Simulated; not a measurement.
cis-Mn(CN)2(en)2 (C₆H₁₆MnN₆). Total charge 0; doublet. Geometry PBE-D4/def2-SVP.

```xyz
29

C     0.586    0.292    2.324
C    -2.066    0.112    1.243
C     2.207   -1.444    0.273
C     1.086   -2.471    0.161
C    -0.688    2.363   -1.122
C    -1.643    1.290   -1.633
Mn   -0.258    0.070    0.622
N     1.309    0.312    3.269
N    -3.242    0.215    1.391
N     1.694   -0.126   -0.182
N    -0.065   -1.958    0.924
N    -0.446    2.097    0.308
N    -1.065   -0.045   -1.335
H     1.812   -0.035   -1.206
H     2.278    0.609    0.243
H     3.106   -1.777   -0.290
H     2.484   -1.323    1.341
H     0.779   -2.592   -0.902
H     1.441   -3.467    0.512
H     0.107   -2.025    1.940
H    -0.927   -2.488    0.739
H    -1.274    2.343    0.874
H     0.338    2.649    0.682
H    -1.107    3.376   -1.318
H     0.284    2.303   -1.661
H    -2.597    1.353   -1.069
H    -1.861    1.438   -2.714
H    -0.438   -0.339   -2.105
H    -1.834   -0.730   -1.312
```

Single mean-field runs in def2-TZVP are fitted with def2-universal-jkfit. Another isomer (doublet) lies 0.46 eV lower at PBE0-D4/def2-TZVP; other spin states weren't run for this one.

**Question.** Estimate the α-spin orbital energies around the gap (eV) with PBE-D4/def2-SVP, PBE-D4/def2-TZVP, revPBE-D4/def2-TZVP, r2SCAN-D4/def2-TZVP, PBE0-D4/def2-TZVP.

**Answer.** 
```tsv
orbital	PBE-D4/def2-SVP	PBE-D4/def2-TZVP	revPBE-D4/def2-TZVP	r2SCAN-D4/def2-TZVP	PBE0-D4/def2-TZVP
HOMO−9	-7.37	-7.56	-7.50	-7.85	-8.94
HOMO−8	-6.26	-6.60	-6.50	-6.86	-8.06
HOMO−7	-5.99	-6.34	-6.24	-6.60	-7.79
HOMO−6	-5.96	-6.33	-6.23	-6.57	-7.74
HOMO−5	-5.91	-6.26	-6.16	-6.49	-7.67
HOMO−4	-5.71	-6.12	-6.04	-6.44	-7.57
HOMO−3	-5.37	-5.75	-5.66	-5.98	-7.08
HOMO−2	-3.75	-4.18	-4.10	-4.61	-6.12
HOMO−1	-2.95	-3.37	-3.28	-3.64	-5.11
HOMO	-2.81	-3.26	-3.18	-3.57	-5.02
LUMO	-0.98	-1.36	-1.23	-0.80	-0.54
LUMO+1	-0.42	-0.88	-0.77	-0.37	0.30
LUMO+2	-0.22	-0.71	-0.59	-0.20	0.52
LUMO+3	0.23	-0.27	-0.16	0.30	0.74
LUMO+4	0.45	-0.01	0.09	0.60	1.35
LUMO+5	0.71	0.21	0.29	0.83	1.39
β HOMO	-2.32	-2.78	-2.69	-2.94	-4.39
β LUMO	-1.79	-2.29	-2.13	-1.68	-0.55
```

Wall-clock times with 29 atoms in the input: PBE-D4/def2-SVP single point, 4.3 s; revPBE-D4/def2-TZVP single point, 4.6 s; PBE-D4/def2-TZVP single point, 4.8 s; r2SCAN-D4/def2-TZVP single point, 6.5 s; PBE0-D4/def2-TZVP single point, 7.5 s. They ran on one NVIDIA H100 GPU, with 2 threads of AMD EPYC 7R13. Launch command: `dft run in.yaml --threads 2 --pin off --events-out ev --progress --plain --max-ram 22528MiB --backend cuda --devices 0, --max-vram 18GiB`. This isn't a like-for-like benchmark. The hosts and some GPUs were shared with other jobs. The program was a development build.
